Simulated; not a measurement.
Task: All-electron calculation, scalar-relativistic Kohn-Sham, LB94 model potential, spin-polarised, spherical densities, finite nucleus; open shells are filled with parallel spins first (spin-orbit coupling, left out, can overturn this in heavy ions); Fermi nuclear charge, rms radius of each element as measured or else 0.836 A^(1/3) + 0.57 fm. Program: a radial shooting solver on a logarithmic mesh with Libxc functionals. Response by self-consistent Sternheimer equations with the Hartree and adiabatic LDA kernel, the relativistic mass of each level held fixed and spin-orbit coupling left out. For heavy and open-shell atoms this level of theory can miss by tens of per cent. Rank Bi2+, Nb+, Tb3+, Es, Ta2+, Pd, Fe3+ (NIST ground configurations) by static dipole polarisability, largest first.

Result: Es 83.33, Nb+ 23.16, Pd 20.94, Bi2+ 14.11, Ta2+ 12.83, Tb3+ 5.435, Fe3+ 1.865 bohr^3.

Time and hardware: 7 timed runs behind this took 0.56 to 3.8 s of wall time each (median 1.6 s), on one thread (processor not recorded).
